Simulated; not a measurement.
Computed with an electronic-structure code.

Basis-set series for CCl₃GeNO, SMILES `O=C=[N][Ge]([Cl])([Cl])[Cl]`. The species carries charge 0 and has multiplicity 1. All single points use the PBE0-D4/def2-TZVP geometry. It is one conformer, not always the lowest.

| functional | basis | functions | energy (Eh) | HOMO (eV) | LUMO (eV) |
| --- | --- | --- | --- | --- | --- |
| PBE0-D4 | def2-SVP | 128 | -3624.14092 | -9.28 | -1.78 |
| PBE0-D4 | def2-QZVPP | 470 | -3625.16947 | -9.39 | -2.06 |
| ωB97M-V | def2-SVP | 128 | -3624.81745 | -11.47 | 0.47 |
| ωB97M-V | def2-QZVPP | 470 | -3625.83883 | -11.63 | 0.01 |

Problem. Give the rows for def2-TZVPP. (An estimate is asked.)

Solution. The calculation gave: 
```
functional       basis  functions  energy (Eh)  HOMO (eV)  LUMO (eV)
   PBE0-D4  def2-TZVPP        267  -3625.07616      -9.36      -1.99
   ωB97M-V  def2-TZVPP        267  -3625.74957     -11.60       0.14
```

Positive LUMOs are unbound and depend on the basis. Scalar relativity is left out up to krypton.

Wall times of runs on this molecule (7 atoms): PBE0-D4/def2-SVP single point, 2 s; B97M-V/def2-TZVPP single point, 12 s; wB97M-V/def2-TZVPP single point, 20 s; PBE0-D4/def2-TZVP vibrational analysis, 4.3 min. They ran on 4 threads of Arm Neoverse V2. The hosts were shared, and the program was a development build.
